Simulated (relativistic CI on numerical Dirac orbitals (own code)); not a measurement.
**U³⁺: 6p photoemission**

Computed with this model: Dirac-Coulomb-Breit CI, separate exchange-only KLI orbitals for each configuration, model QED, valence Slater integrals scaled by 0.8, multiplet model of photoemission in the sudden approximation; configurations [Rn] 5f3 → [Xe] 4f14 5d10 5f3 6s2 6p5; 300 K; Lorentzian 1.12 eV and Gaussian 0.5 eV FWHM. Energies are those of the free ion, without screening or charge transfer. The energies are binding energies and can lie tens of eV above those of solids. S is read from ⟨S²⟩ = S(S + 1).

Computed curve for free ion, scaled to 100 at the maximum (points under 2 are left out and the grid is thinned):

(Energy (eV), Intensity): (42.0, 2.1), (42.6, 2.7), (43.0, 3.3), (43.6, 4.5), (44.0, 5.7), (44.6, 8.9), (45.0, 13.0), (45.6, 27.0), (46.2, 61.1), (46.6, 82.5), (47.2, 99.1), (47.6, 94.2), (48.2, 52.9), (48.6, 35.0), (49.2, 23.9), (49.6, 19.3), (50.2, 12.5), (50.8, 8.1), (51.2, 6.1), (51.8, 4.4), (52.2, 3.7), (52.8, 3.3), (53.2, 3.2), (53.8, 3.3), (54.4, 3.9), (54.8, 4.7), (55.4, 7.3), (55.8, 11.3), (56.4, 26.7), (56.8, 42.3), (57.4, 36.4), (57.8, 28.5), (58.4, 27.3), (59.0, 28.5), (59.4, 26.3), (60.0, 13.2), (60.4, 7.9), (61.0, 4.3), (61.4, 3.2), (62.0, 2.2)

The ground state has S = 1.40, and the centroid lies at 50.81 eV.
